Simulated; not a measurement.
`C=CB1C[SiH2]1` + `N[SiH3]` → `C=CN[SiH3]` + `B1C[SiH2]1`  (substitution at a C–B bond)

Gas-phase electronic energies from the program, PBE0-D4/def2-TZVP geometries. CCSD(T)/CBS adds triple-zeta CCSD(T) − MP2 to the extrapolated MP2 energy (def2 sets, frozen cores). This one scheme is used for every species. DFT in def2-TZVPP. One conformer a species, not always the lowest.

`C=CB1C[SiH2]1`:

```xyz
12

C     1.264    0.091    1.965
C     1.205    0.553    0.711
B     0.272   -0.066   -0.329
C    -0.356    0.347   -1.638
Si   -1.493   -0.820   -0.528
H     0.640   -0.743    2.274
H     1.924    0.516    2.715
H     1.857    1.383    0.440
H    -0.376   -0.357   -2.474
H    -0.402    1.376   -1.989
H    -1.873   -1.965   -1.388
H    -2.662   -0.315    0.239
```

`N[SiH3]`:

Cartesian coordinates in Å:
```
N 0.162 0.813 -0.672
Si -0.181 -0.532 0.344
H 1.009 0.823 -1.216
H -0.074 1.742 -0.363
H 0.005 -1.769 -0.457
H 0.670 -0.662 1.566
H -1.591 -0.414 0.798
```

`C=CN[SiH3]`:

Cartesian coordinates in Å:
```
C -1.399 0.600 -1.539
C -0.844 0.240 -0.383
N 0.445 -0.220 -0.194
Si 1.211 -0.466 1.336
H -0.848 0.575 -2.473
H -2.429 0.924 -1.570
H -1.433 0.283 0.531
H 0.997 -0.276 -1.036
H 2.396 -1.323 1.090
H 1.661 0.794 1.992
H 0.244 -1.131 2.247
```

`B1C[SiH2]1`:

Cartesian coordinates in Å:
```
B 0.388 -1.111 -0.051
C -0.301 -0.200 0.899
Si 0.311 0.608 -0.863
H 0.199 -2.246 -0.345
H 0.176 0.659 1.377
H -1.229 -0.459 1.406
H 1.036 1.817 -0.414
H -0.580 0.932 -2.009
```

```csv
level,ΔE (kJ/mol)
PBE-D4,53.8
r2SCAN-D4,56.8
PBE0,56.7
CCSD/def2-TZVPP,62.5
CCSD(T)/def2-TZVPP,62.0
MP2/def2-QZVPP,64.4
SCS-MP2/def2-QZVPP,63.0
MP2/CBS(def2),64.8
```

(1) What does CCSD(T)/CBS give? (Estimate.)

Largest T1 diagnostic among the species: 0.014.

## Answers

(1) Computed: +62.8 kJ/mol. The listed levels differ from it by -9.0, -6.0, -6.1, -0.3, -0.8, 1.6, 0.2, 2.0 kJ/mol.

From PBE to PBE0 (25 % exact exchange), in def2-TZVPP and without D4, ΔE moves by +3.4 kJ/mol.

CCSD(T)/CBS has its own doubt, a few kJ/mol and more with outer-core shells, so smaller differences from it don't rank the levels.

Wall times of runs on species here (7 to 12 atoms): PBE-D4/def2-TZVPP single point (4 runs), 0.65 to 2.7 s each on 2 to 4 threads; r2SCAN-D4/def2-TZVPP single point (4 runs), 1.2 to 5 s each on 2 to 4 threads; MP2/def2-QZVPP single point (2 runs), 12 to 26 s each on 2 to 4 threads; PBE0-D4/def2-TZVP vibrational analysis (3 runs), 15 to 86 s each on 2 to 4 threads, plus one NVIDIA H100 GPU for one of the runs. They ran on AMD EPYC 7R13 or Arm Neoverse V2. The hosts and some GPUs were shared, and the program was a development build.
